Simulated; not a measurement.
Reaction (isomerisation): `N=C[CH2][SnH3]` → `N/C=[CH]/[SnH3]`

Calculated with an electronic-structure code (gas phase, PBE0-D4/def2-TZVP geometries, no zero-point term in ΔE). CCSD(T)/CBS is the MP2 limit (def2-TZVPP, def2-QZVPP) plus CCSD(T) − MP2 in def2-TZVPP, frozen cores. DFT in def2-TZVPP. def2 core potentials past Kr. For Sn outer-core shells are correlated without core-valence functions, which leaves a few kJ/mol of doubt a bond. One conformer a species, not always the lowest.

| level | ΔE (kJ/mol) | difference from CCSD(T)/CBS |
| --- | --- | --- |
| r2SCAN-D4 | 3.6 | -4.8 |
| ωB97X-V | 7.6 | -0.8 |
| ωB97M-V | 5.8 | -2.6 |
| B2PLYP | 6.4 | -2.0 |
| r2SCAN | 3.4 | -5.0 |
| SCS-MP2/def2-TZVPP | 11.2 | 2.8 |
| MP2/def2-QZVPP | 6.7 | -1.7 |
| SCS-MP2/def2-QZVPP | 9.5 | 1.1 |
| HF/CBS(def2) | 6.6 | -1.8 |
| CCSD/CBS(def2) | 8.2 | -0.2 |
| CCSD(T)/CBS | 8.4 | 0 |

Largest T1 diagnostic among the species: 0.013.

CCSD(T)/CBS has its own doubt, a few kJ/mol and more with outer-core shells, so smaller differences from it don't rank the levels.

Wall-clock times of runs on species here (11 atoms): PBE0-D4/def2-TZVPP single point (2 runs), 2.5 to 2.6 s each; CCSD(T)/def2-TZVPP single point (2 runs), 2.7 to 2.8 min each. They ran on 4 threads of Arm Neoverse V1 or Arm Neoverse V2. The hosts were shared, so the times are rough. The program was a development build.
